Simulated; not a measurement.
One change: `CB/C=C/[SiH3]` becomes `BS/C=C/BC`.

PBE0-D4/def2-TZVP geometries, multiplicity 1. Each molecule was computed in one conformer, which needn't be the lowest.

```
                                        property  `CB/C=C/[SiH3]`
            HOMO–LUMO gap (PBE0/def2-TZVPP) / eV             6.16
size of the dipole moment (B3LYP/def2-TZVPP) / D             0.55
             HOMO energy (B3LYP/def2-TZVPP) / eV            -7.96
           LUMO energy (ωB97M-V/def2-TZVPP) / eV            -0.02
  size of the dipole moment (PBE/def2-TZVPP) / D             0.61
              HOMO energy (PBE0/def2-TZVPP) / eV            -8.19
```

What does the change do to each property? (Estimate.)

The calculation gave: 
```json
{"property": "HOMO–LUMO gap (PBE0/def2-TZVPP) / eV", "`BS/C=C/BC`": "5.33", "shift": "-0.83"}
{"property": "size of the dipole moment (B3LYP/def2-TZVPP) / D", "`BS/C=C/BC`": "0.66", "shift": "0.11"}
{"property": "HOMO energy (B3LYP/def2-TZVPP) / eV", "`BS/C=C/BC`": "-7.32", "shift": "0.64"}
{"property": "LUMO energy (ωB97M-V/def2-TZVPP) / eV", "`BS/C=C/BC`": "-0.25", "shift": "-0.23"}
{"property": "size of the dipole moment (PBE/def2-TZVPP) / D", "`BS/C=C/BC`": "0.59", "shift": "-0.02"}
{"property": "HOMO energy (PBE0/def2-TZVPP) / eV", "`BS/C=C/BC`": "-7.54", "shift": "0.65"}
```

With PBE0 the HOMO rises by 0.65 eV and the LUMO falls by 0.18 eV, so the gap narrows by about 0.83 eV. PBE moves the HOMO by 0.48 eV and ωB97M-V by 0.82 eV. Dipoles are sizes alone; their direction can turn.

B3LYP here is the variant with VWN-RPA as its local correlation; programs differ in this.

Wall-clock times of runs on species here (14 atoms): PBE0-D4/def2-TZVPP single point (2 runs), 3.6 to 6 s each; wB97M-V/def2-TZVPP single point (2 runs), 12 to 20 s each; PBE0-D4/def2-TZVP relaxation (2 runs), 39 to 59 s each. They ran on 4 threads of AMD EPYC 7B13 or Arm Neoverse V1. The hosts were shared, and the program was a development build.
